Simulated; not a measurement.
Values are calculated unless marked as measured or tabulated.
Rn3+, 83 electrons, occupied as [Xe] 4f13 5d10 6s2 6p4 (not the ground configuration). Level of theory: scalar-relativistic Kohn-Sham, PBEsol, spin-polarised, spherical densities, point nucleus; open shells are filled with parallel spins first (spin-orbit coupling, left out, can overturn this in heavy ions) (a radial shooting solver on a logarithmic mesh with Libxc functionals).

Radial electron density D(r) = 4 pi r^2 rho(r):

```
   r/bohr * D(r) (the largest magnitude, 165, reaches the edge; | marks zero)
0.0005829 | *
0.0007837 |   *
 0.001054 |     *
 0.001417 |       *
 0.001905 |           *
 0.002561 |                *
 0.003443 |                      *
 0.004629 |                             *
 0.006223 |                                   *
 0.008367 |                                       *
  0.01125 |                                       *
  0.01524 |                                    *
   0.0205 |                                   *
  0.02756 |                                         *
  0.03705 |                                                   *
  0.04981 |                                                      *
  0.06697 |                                              *
  0.09004 |                                           *
   0.1211 |                                                   *
   0.1628 |                                            *
   0.2188 |                              *
   0.2942 |                                  *
   0.3955 |                              *
   0.5318 |               *
    0.715 |          *
   0.9613 |       *
    1.292 |   *
    1.738 | *
    2.336 |*
    3.141 *
    4.223 *
    5.677 *
```

D(r) has 4 maxima, at r = 0.00974, 0.0464, 0.129, 0.324 bohr, and minima at 0.0192, 0.0825, 0.231 bohr, inside which lie 1.87, 10.93, 29.97 electrons.

Run time: the calculation behind this took 0.43 s of wall time on one thread of Arm Neoverse N1. The host was shared, so the time is rough.
